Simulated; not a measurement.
Correlation energies of CH₄O₂SSi (`O=C[SiH](O)S`) by basis set

Z-matrix (Å, degrees):
```
Si
C 1 1.922
S 1 2.125 2 109.0
O 1 1.632 2 103.1 3 123.0
H 1 1.480 2 113.0 3 -115.4
O 2 1.210 1 117.8 3 -116.3
H 2 1.113 1 122.6 3 61.3
H 3 1.345 1 94.3 2 55.3
H 4 0.965 1 112.2 2 -5.7
```

Total charge 0; spin multiplicity 1. The structure was optimised at the PBE0-D4/def2-TZVP level. It is one conformer, not always the lowest. Frozen core, restricted reference. CBS rows extrapolate triple and quadruple zeta; past MP2 they add the triple-zeta difference.

```csv
basis,HF (Eh),MP2 corr.
def2-TZVPP,-876.55811,-0.91873
def2-QZVPP,-876.58742,-0.99287
```

Q: Estimate the CCSD correlation energy and the (T) correction in each basis where they were run (hartree).

A: 
```
     basis  CCSD corr.       (T)
def2-TZVPP    -0.95411  -0.04060
 CBS(def2)    -1.08317     as TZ
```

Wall times of runs on this molecule (9 atoms): PBE0-D4/def2-TZVPP single point, 2 s; MP2/def2-QZVPP single point, 19 s; PBE0-D4/def2-TZVP relaxation, 26 s. They ran on 4 threads of Intel Xeon Platinum 8488C. The hosts were shared, and the program was a development build.
